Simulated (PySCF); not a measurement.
**Atomic charges by several schemes**

Species: BCl2(NCO), CBCl2NO.
Geometry (PBE0-D3(BJ)/def2-SVP, Å), atoms numbered from 1 in this order:
```xyz
6
CBCl2NO angstrom
B      0.4912    0.8695   -0.0065
Cl     2.2420    0.8615    0.0399
Cl    -0.3628    2.3978   -0.0415
N     -0.2192   -0.3368   -0.0177
C     -0.7943   -1.3872    0.0039
O     -1.3569   -2.4049    0.0220
```

Density: PBE0/pcSseg-1 (PySCF); schemes: Mulliken, IAO, Hirshfeld and ESP-fitted. Geometry: PBE0-D3(BJ)/def2-SVP; no solvent, vibrations or thermal averaging.

Task: At which atom do the 4 schemes differ most?

Result: At C5: from +0.283 (Hirshfeld) to +0.678 e (Mulliken), 0.395 e apart.

Task: Which atoms carry the lowest charge in the Mulliken, IAO, Hirshfeld and ESP-fitted schemes?

Result: All schemes include N4: Mulliken N4 (-0.517); IAO N4 (-0.359); Hirshfeld N4 (-0.188); ESP-fitted N4 and O6 (-0.331).

Task: Which atoms carry the highest charge in the Mulliken, IAO, Hirshfeld and ESP-fitted schemes?

Result: All schemes agree: Mulliken C5 (+0.678); IAO C5 (+0.572); Hirshfeld C5 (+0.283); ESP-fitted C5 (+0.584).

Task: Tabulate the Mulliken, IAO, Hirshfeld and ESP-fitted charges.

Result: In e:

```tsv
atom	environment	Mulliken	IAO	Hirshfeld	ESP-fitted
B1	boron bonded to 2 Cl and N	+0.476	+0.211	+0.202	+0.296
Cl2	chlorine bonded to B	-0.168	-0.050	-0.069	-0.110
Cl3	chlorine bonded to B	-0.168	-0.049	-0.068	-0.110
N4	nitrogen bonded to B and C	-0.517	-0.359	-0.188	-0.331
C5	carbon bonded to N and O	+0.678	+0.572	+0.283	+0.584
O6	oxygen bonded to C	-0.301	-0.326	-0.161	-0.331
```

Mean size of the charges over all atoms: Mulliken 0.385 e, ESP-fitted 0.294 e, IAO 0.261 e, Hirshfeld 0.162 e. Each set sums to the total charge, 0, to within 0.001 e. The IAO scheme counts the electrons in orthogonalised intrinsic atomic orbitals, a minimal basis polarised so that it spans the occupied orbitals exactly.

Task: How closely do the schemes follow one another over all atoms?

Result: Correlation coefficient and root-mean-square difference: Mulliken with Hirshfeld 0.99, 0.251 e; Hirshfeld with ESP-fitted 0.99, 0.159 e; IAO with ESP-fitted 0.99, 0.051 e; Mulliken with ESP-fitted 0.98, 0.118 e; IAO with Hirshfeld 0.97, 0.153 e; Mulliken with IAO 0.96, 0.150 e.

Task: How many electrons does the Mulliken scheme count on Cl2?

Result: Z − q = 17 − (-0.168) = 17.168.

Task: Sum the charges by element, for elements with more than one atom.

Result: 
```json
{"element": "Cl", "atoms": "2", "Mulliken": "-0.336", "IAO": "-0.098", "Hirshfeld": "-0.136", "ESP-fitted": "-0.219"}
```

The PBE0/pcSseg-1 NMR shielding run behind this (6 atoms in its input) took 8 s of wall time on one thread (processor not recorded).
